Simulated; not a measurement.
Values are calculated unless marked as measured or tabulated.
Ionisation ladder of bismuth, from Bi V to Bi XI. Each ion is in the ground configuration listed by NIST, and IE = E(next ion) - E(this ion). Level of theory: scalar-relativistic Kohn-Sham, SCAN, spin-polarised, spherical densities, finite nucleus; open shells are filled with parallel spins first (spin-orbit coupling, left out, can overturn this in heavy ions); meta-GGA in the generalised Kohn-Sham scheme; Fermi nuclear charge, rms radius 5.5211 fm (a radial shooting solver on a logarithmic mesh with Libxc functionals).

species	configuration	E (hartree)	IE, Delta-SCF (eV)	IE, NIST (eV)	kind	error (eV)
Bi V	[Xe] 4f14 5d10 6s1	-21524.1944	56.598	54.86	exp.	+1.742
Bi VI	[Xe] 4f14 5d10	-21522.1145	89.601	88	semi-emp.	+1.201
Bi VII	[Xe] 4f14 5d9	-21518.8217	106.88	103	theory	+3.9
Bi VIII	[Xe] 4f14 5d8	-21514.8940	124.72	122	theory	+2.7
Bi IX	[Xe] 4f14 5d7	-21510.3105	143.07	143	theory	+0.1
Bi X	[Xe] 4f14 5d6	-21505.0528	161.71	161	theory	+0.6
Bi XI	[Xe] 4f14 5d5	-21499.1100	188.60	183	theory	+5.6

Reference values: NIST Atomic Spectra Database (exp. = measured, semi-emp. = semi-empirical, theory = theoretical value adopted there). Errors are taken from the NIST values before rounding. The ionisation energy per charge of the ion left behind rises most, in proportion, at Bi VI ([Xe] 4f14 5d10), from 11.320 to 14.933 eV. Open shells are spherical and high-spin; term and fine-structure splittings are not resolved. Spin-orbit splitting is averaged out at the scalar-relativistic level.

Run times: 8 timed runs behind this took 0.32 to 5.5 s of wall time each (median 0.32 s), on one thread (processor not recorded).
